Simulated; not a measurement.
The numbers below are computed, except where a source is named.
Sg II, 105 electrons, occupied as [Rn] 5f14 6d2.75 7s2 7p0.25 (fractional occupations, a model configuration).

Level of theory: scalar-relativistic Kohn-Sham, BLYP, spin-polarised, spherical densities, finite nucleus; open shells are filled with parallel spins first (spin-orbit coupling, left out, can overturn this in heavy ions); Fermi nuclear charge, rms radius 5.97 fm (estimated from 0.836 A^(1/3) + 0.57 fm) (a radial shooting solver on a logarithmic mesh with Libxc functionals).

Energy parts (hartree):
| part | energy |
|---|---|
| total | -40455.6212 |
| kinetic | 51252.6124 |
| electron-nucleus | -105728.3810 |
| Hartree | 14635.4758 |
| exchange-correlation | -615.3285 |

Orbitals (lengths in bohr, moments of r in powers of bohr; <r^-3> diverges for s and p1/2; r(max) is where P^2 peaks; r(90%) holds 90 % of the orbital's charge):
orbital  occ.  eigenvalue (hartree)  r(90%)    r(max)       <r^4>  <r^-3>
1s up       1             -6090.189  0.0205  0.006076   8.797e-08       -
1s down     1             -6090.189  0.0205  0.006076   8.797e-08       -
2s up       1             -1207.484  0.0718   0.03813  0.00001112       -
2s down     1             -1207.482  0.0718   0.03813  0.00001112       -
2p up       3             -941.3348  0.0734   0.03432  0.00001216   89240
2p down     3             -941.3327  0.0734   0.03432  0.00001216   89240
3s up       1             -318.5629   0.174    0.1094   0.0003926       -
3s down     1             -318.5622   0.174    0.1094   0.0003926       -
3p up       3             -246.8955   0.189    0.1161   0.0005379   22930
3p down     3             -246.8948   0.189    0.1161   0.0005379   22930
3d up       5             -198.0835   0.179   0.09576   0.0004270    2179
3d down     5             -198.0820   0.179   0.09576   0.0004270    2179
4s up       1             -88.12259   0.362    0.2424    0.007440       -
4s down     1             -88.12078   0.362    0.2424    0.007440       -
4p up       3             -64.86879   0.403    0.2667     0.01138    6482
4p down     3             -64.86715   0.403    0.2667     0.01138    6482
4d up       5             -46.26958   0.425    0.2692     0.01388   576.2
4d down     5             -46.26762   0.425    0.2692     0.01388   576.2
4f up       7             -28.20887   0.421    0.2282     0.01323   134.5
4f down     7             -28.20704   0.421    0.2282     0.01323   134.5
5s up       1             -21.63422   0.712    0.4874      0.1137       -
5s down     1             -21.62976   0.712    0.4874      0.1137       -
5p up       3             -14.03051   0.821    0.5515      0.2006    1764
5p down     3             -14.02668   0.821    0.5516      0.2005    1763
5d up       5              -7.46006   0.957    0.6103      0.3663   134.7
5d down     5              -7.45626   0.957    0.6103      0.3654   134.7
5f up       7              -1.45391    1.34    0.7035       1.462   19.70
5f down     7              -1.44288    1.33    0.7031       1.415   19.85
6s up       1              -3.69785    1.53    0.9983       2.426       -
6s down     1              -3.67635    1.52    0.9967       2.388       -
6p up       3              -1.85520    1.97     1.219       6.558   292.9
6p down     3              -1.81451    1.96     1.214       6.434   298.3
6d up    2.75              -0.47519    3.24     1.700       47.87   10.52
6d down     0              -0.42296    3.33     1.694       54.19   10.39
7s up       1              -0.55245    3.96     2.418       106.6       -
7s down     1              -0.50936    4.08     2.445       119.2       -
7p up    0.25              -0.26946    5.70     3.373       453.3   28.66
7p down     0              -0.24826    5.97     3.489       541.3   24.64

The highest occupied level is 7p up at -7.332 eV. The configuration is held as typed, so some empty levels lie below it. The density falls to 0.001 e/bohr^3 at r = 4.54 bohr. The spin density at the nucleus is -7.07 e/bohr^3 (1s -0.25, 2s -3.59, 3s 1.44, 4s 2.23, 5s 0.60, 6s -67.30, 7s 59.80). Spin moment in Bohr magnetons: 3. The electron density at the nucleus is 2.342e+07 e/bohr^3 (large components only). Summed over all electrons, <r^2> = 74.53 bohr^2, which gives a Langevin (diamagnetic) susceptibility term of -59 x 10^-6 cm^3/mol.

Timing: the calculation behind this took 0.36 s of wall time on one thread of Arm Neoverse V2. The host was shared, so the time is rough.
